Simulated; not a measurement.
**Ligand exchange: AlH(CH3)I + C2H5I → Al(CH3)I2 + C2H6**

Species: AlH(CH3)I, singlet; C2H5I (iodoethane) `CCI`, singlet; Al(CH3)I2, singlet; C2H6 (ethane) `CC`, singlet. The partners trade H for I: Al–H and C–I bonds give way to Al–I and C–H.

Shapes, held fixed at every level: PBE0-D4/def2-TZVP. Programs: an electronic-structure code. Electronic energies: no zero-point or thermal term.

| level | kind | ΔE (kJ/mol) | less CCSD(T)/def2-TZVPP | core time (sum over the molecules) |
| --- | --- | --- | --- | --- |
| B3LYP-D4/def2-TZVPP | global hybrid | -196.4 | 0.0 | 32 s |
| PBE0-D4/def2-TZVPP | global hybrid | -202.5 | -6.1 | 25 s |
| wB97M-V/def2-TZVPP | range-separated hybrid | -198.7 | -2.3 | 82 s |
| wB97X-V/def2-TZVPP | range-separated hybrid | -196.9 | -0.5 | 61 s |
| MP2/def2-TZVPP | perturbation theory | -203.7 | -7.3 | – |
| CCSD/def2-SVP | coupled cluster or CI | -205.5 | -9.1 | – |
| CCSD(T)/def2-TZVPP | coupled cluster or CI | -196.4 | 0.0 | 11 min |

The highest level, CCSD(T)/def2-TZVPP, gives ΔE = -196.4 kJ/mol; the levels span -205.5 to -196.4. The column of differences is taken from that level and isn't an error. No measured value is set beside it here. For atoms past krypton def2 sets carry core potentials with scalar relativity. Correlated rows may include outer-core shells of I, which these sets cover unevenly. Core time is wall time times threads, on shared x86 and Arm servers, and rough.

Time and hardware: 26 timed runs behind this (inputs of 7 to 8 atoms) needed 0.5 s to 1.7 min of wall time each (median 4.1 s), on 2 to 4 threads of Arm Neoverse V2 (where recorded). Of these: PBE0-D4/def2-TZVPP single point (4 runs), 0.65 to 3.3 s each; CCSD(T)/def2-TZVPP single point (4 runs), 6 s to 1.7 min each. Each time covers all that its run computed. Some hosts were shared with other jobs. The program was a development build.
